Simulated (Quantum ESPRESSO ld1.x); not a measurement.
Input file for ld1.x (Quantum ESPRESSO 7.5):

```
 &input
    atom='Pa',
    iswitch=1,
    rel=1,
    lsd=1,
    dft='SLA-VWN',
    config='[Ne] 3s2 3p4',
    verbosity='high',
    prefix='ld1',
    max_out_wfc=37,
    file_charge='ld1.rho',
 /
```

It prints:

```
     Program LD1 v.7.5 starts

     --------------------------- All-electron run ----------------------------

     scalar relativistic calculation

     atomic number is 91.00
     dft =SLA-VWN   lsd =1 sic =0 latt =0  beta=0.20 tr2=1.0E-14
     Exchange-correlation= SLA-VWN
                           (   1   2   0   0   0   0   0)
     mesh =2141 r(mesh) = 100.39782 a.u. xmin = -8.00 dx = 0.00800
     1 Ry =  13.60569312 eV, c = 137.03599908

     n l     nl                  e(Ry)          e(Ha)          e(eV)
     1 0     1S 1( 1.00)   -8801.703786811   -4400.851893405-119753.2806828
     2 0     2S 1( 1.00)   -2027.164137342   -1013.582068671 -27580.9731626
     2 1     2P 1( 3.00)   -1772.003734643    -886.001867322 -24109.3390264
     3 0     3S 1( 1.00)    -807.950754416    -403.975377208 -10992.7300231
     3 1     3P 1( 3.00)    -734.507442306    -367.253721153  -9993.4828566
     1 0     1S 2( 1.00)   -8800.918787159   -4400.459393579-119742.6002185
     2 0     2S 2( 1.00)   -2026.521502448   -1013.260751224 -27572.2296694
     2 1     2P 2( 3.00)   -1771.204721380    -885.602360690 -24098.4678971
     3 0     3S 2( 1.00)    -806.081368018    -403.040684009 -10967.2957254
     3 1     3P 2( 1.00)    -732.645406676    -366.322703338  -9968.1485712

     final scf error:  3.1E-15 reached in  12 iterations

     Etot =  -40045.524313 Ry,  -20022.762157 Ha, -544847.114753 eV
     Total magnetization:    2.00 Bohr mag.

     Ekin =   49011.748442 Ry,   24505.874221 Ha,  666838.808719 eV
     Encl =  -91992.601398 Ry,  -45996.300699 Ha,-1251623.104204 eV
     Eh   =    3344.641180 Ry,    1672.320590 Ha,   45506.161496 eV
     Exc  =    -409.312537 Ry,    -204.656268 Ha,   -5568.980763 eV

     normalization and overlap integrals

     s(1S/1S) =  1.000000  <r> =   0.0139  <r2> =    0.0003  r(max) =   0.0083
     s(1S/2S) = -0.053115
     s(1S/3S) = -0.024723
     s(2S/2S) =  1.000000  <r> =   0.0577  <r2> =    0.0040  r(max) =   0.0491
     s(2S/3S) = -0.016361
     s(2P/2P) =  1.000000  <r> =   0.0535  <r2> =    0.0035  r(max) =   0.0415
     s(2P/3P) = -0.012486
     s(3S/3S) =  1.000000  <r> =   0.1410  <r2> =    0.0227  r(max) =   0.1333
     s(3P/3P) =  1.000000  <r> =   0.1421  <r2> =    0.0234  r(max) =   0.1344
     s(1S/1S) =  1.000000  <r> =   0.0139  <r2> =    0.0003  r(max) =   0.0083
     s(1S/2S) = -0.053118
     s(1S/3S) = -0.024712
     s(2S/2S) =  1.000000  <r> =   0.0577  <r2> =    0.0040  r(max) =   0.0491
     s(2S/3S) = -0.016355
     s(2P/2P) =  1.000000  <r> =   0.0535  <r2> =    0.0035  r(max) =   0.0415
     s(2P/3P) = -0.012480
     s(3S/3S) =  1.000000  <r> =   0.1411  <r2> =    0.0227  r(max) =   0.1333
     s(3P/3P) =  1.000000  <r> =   0.1422  <r2> =    0.0234  r(max) =   0.1344

     ------------------------ End of All-electron run ------------------------
```

Run on one thread of a shared host, so times are rough (Intel(R) Xeon(R) Processor @ 2.60GHz): 0.63 s of CPU time, 0.67 s wall, 12 iterations on 2141 mesh points.
